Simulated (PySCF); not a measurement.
**Do core-level shifts follow atomic charges?**

BMe2(OEt), C4H11BO.
Cartesian coordinates in Å at the PBE0-D3(BJ)/def2-SVP level; atoms count from 1:
```
atom  x, y, z in Å
B1     0.7381    0.5836    0.2226
C2     2.1555    0.7951    0.8742
H3     2.5890    1.7526    0.5366
H4     2.8625   -0.0142    0.6431
H5     2.0629    0.8839    1.9705
C6    -0.4319    1.6369    0.3991
H7    -1.3567    1.1698    0.7775
H8    -0.6943    2.0940   -0.5715
H9    -0.1613    2.4534    1.0835
O10    0.5760   -0.5465   -0.5146
C11   -0.6181   -0.9230   -1.1600
C12   -1.3944   -1.9242   -0.3322
H13   -1.2418   -0.0409   -1.3844
H14   -0.3340   -1.3725   -2.1257
H15   -2.2921   -2.2610   -0.8727
H16   -0.7728   -2.8043   -0.1099
H17   -1.7152   -1.4835    0.6242
```

Binding energies: PySCF, delta-SCF UKS SCAN, pcX-2 on the ionised atom, pcseg-1 elsewhere, spin-free X2C. Charges: PBE0/pcSseg-1 ground-state density, for the ionised atom.

```tsv
atom	environment	C 1s (eV)	Mulliken (e)	IAO (e)	Hirshfeld (e)	ESP (e)
C2	carbon bonded to B and 3 H	289.70	-0.523	-0.576	-0.203	-0.793
C12	carbon bonded to C and 3 H	290.80	-0.316	-0.418	-0.119	-0.345
C11	carbon bonded to C, O and 2 H	292.18	+0.015	-0.038	+0.015	+0.363
```

**Question.** How well does each charge scheme correlate with the binding energies over these sites?

**Answer.** ESP: r = 1.00, slope 2.1 eV per e; Hirshfeld: r = 1.00, slope 11.3 eV per e; Mulliken: r = 1.00, slope 4.6 eV per e; IAO: r = 0.99, slope 4.4 eV per e. On 3 points no scheme stands out.

**Question.** The point-charge model writes a binding energy as kq + V + constant, with V the potential of the other atoms' charges at the site. What does it give with the Mulliken charges?

**Answer.** V = Σ 14.40 eV Å × q/r over all other atoms: +6.57 eV at C2, +4.44 eV at C12, -1.25 eV at C11. Fitting binding energy − V to q gives k = 19.3 eV per e and leaves an rms residual of 0.33 eV, against 0.07 eV for the fit on q alone. The model has no term for differences in relaxation between sites.

One conformer (not necessarily the lowest) at the PBE0-D3(BJ)/def2-SVP geometry, without solvent, vibrations or thermal averaging.

Of two timed runs behind this (inputs of 17 atoms), the shorter took 22 s of wall time and the longer 49 s, on one thread of Arm Neoverse V1. Among them: PBE0/pcSseg-1 NMR shielding, 22 s. The hosts were shared, so the times are rough.
